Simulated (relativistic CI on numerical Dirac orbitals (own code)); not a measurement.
## Md: sensitivity of the levels to the model

Base calculation: Dirac-Coulomb-Breit CI, KLI orbitals optimised for each configuration, model QED, valence Slater integrals scaled by 0.85, P86 correlation energy added to each configuration.

CI space (outside the closed core [Rn]): 5f13 7s2, 5f13 7s 7p, 5f13 7p2, 5f13 7s 7d, 5f13 6d2, 5f14 7s, 5f13 7s 6d, 5f14 7p, 5f13 7s 8s, 5f13 7s 8p, 5f13 7s 9s, 5f13 6d 7p, 5f13 7s 6f, 5f14 6d, 5f12 7s2 6d, 5f13 7s 9p. Levels of other configurations are missing.

The lowest level and the first level of each name with at least 55 % of one term (blank where a level has no safe partner in the second run):

```tsv
Level	Base (cm⁻¹)	Shift (cm⁻¹)
5f13 7s2 2F°_7/2	0.0	0.0
5f13 7s2 2F°_5/2	16015.0	+189.4
5f13 7s 7p 4G_11/2	20705.5	+297.8
5f13 7s 7p 2D_3/2	21232.0	+406.6
5f12 7s2 6d 4F_9/2	22454.4	-1853.0
5f13 7s 6d 4P°_5/2	23138.1	-178.9
5f12 7s2 6d 2K_15/2	24710.1	-1042.0
5f13 7s 6d 4H°_13/2	25045.9	+442.8
5f13 7s 7p 2G_9/2	25106.4	+421.1
5f12 7s2 6d 4G_11/2	25299.5	-948.6
5f13 7s 6d 4H°_11/2	25357.4	+280.2
5f13 7s 7p 2D_5/2	25421.1	+735.4
5f13 7s 6d 2H°_9/2	25652.9	+182.4
5f12 7s2 6d 4K_17/2	26112.1	-838.0
```

Correlation outside the listed configurations is missing or only estimated: errors of thousands of cm⁻¹ between configurations and terms are usual at this charge. Rates and lifetimes follow the computed energies and can be off by large factors. The fine structure of a lone outer electron comes out too small, for d and f at times inverted, and misplaced configurations move strength between like terms.

**Question.** One thing was changed in a second run, which moved the levels as shown. Which?
A. Slater integrals left unscaled
B. configuration mixing switched off
C. Breit term removed
D. QED terms removed
E. self-excluded LDA correlation estimate

**Answer.** A. Slater integrals left unscaled. Scaling acts on the splittings between terms and on the mixing, and leaves the fine structure of pure LS terms nearly alone; in jj coupling it moves the levels of one term differently.

LS names give the leading component of a level, which can be under half, so a name can repeat, a term be missing and a line seem to break the LS rules.

Two timed runs behind this took 3.5 s of wall time each, on one thread (processor not recorded).
